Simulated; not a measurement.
All-electron atom: Si in [Ne] 3s2 3p2.

Method: non-relativistic Kohn-Sham, LDA (Slater exchange, Perdew-Zunger correlation), spin-unpolarised, spherical densities, point nucleus; computed with a radial shooting solver on a logarithmic mesh with Libxc functionals.

Energy parts (hartree):
total: -288.19198
kinetic: 287.48827
electron-nucleus: -687.89853
Hartree: 131.76500
exchange-correlation: -19.54671

Orbitals (lengths in bohr, moments of r in powers of bohr; <r^-3> diverges for s and p1/2; r(max) is where P^2 peaks; r(90%) holds 90 % of the orbital's charge):
\begin{tabular}{lrrrrrr}
orbital & occ. & eigenvalue (hartree) & <r> & r(max) & <r^-3> & r(90%) \\ \hline
1s & 2 & -65.18456 & 0.1120 & 0.07321 & - & 0.200 \\
2s & 2 & -5.07446 & 0.5725 & 0.4575 & - & 0.903 \\
2p & 6 & -3.51438 & 0.5392 & 0.3876 & 47.85 & 0.907 \\
3s & 2 & -0.39831 & 2.163 & 1.778 & - & 3.31 \\
3p & 2 & -0.15353 & 2.792 & 2.146 & 2.450 & 4.45 \\
\end{tabular}

The highest occupied level is 3p at -4.178 eV. Summed over all electrons, <r^2> = 32.75 bohr^2, which gives a Langevin (diamagnetic) susceptibility term of -25.9 x 10^-6 cm^3/mol. For comparison, the ionisation energy in NIST's Atomic Spectra Database is 8.152 eV (measured). In exact Kohn-Sham theory the highest level is minus the ionisation energy, but local and semilocal functionals leave it too shallow, through self-interaction and a potential that decays too fast; potentials with the right tail come closer.

Beside tabulated values, note that spin-unpolarised runs miss the spin-polarisation part of the exchange energy of open shells.

The run behind this took 0.06 s on one thread (processor not recorded).
